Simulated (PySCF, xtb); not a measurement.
Al(H)2(Me)(AsH3) (CH8AlAs), SMILES [AsH3].[AlH2][CH3] (of its parts, which are bonded in the computed structure), neutral, multiplicity 1.

xtb with GFN2-xTB at its own geometry gives an orbital gap of 4.35 eV and a dipole moment of 2.09 D.

Geometry optimised at PBE0-D3(BJ)/def2-SVP.

### Question
What does PySCF with PBE/def2-TZVP give? (The exact figures need the calculation; the answer reports its results.)

### Answer
gap 5.15 eV (levels -6.27 and -1.12 eV), dipole 3.47 D.
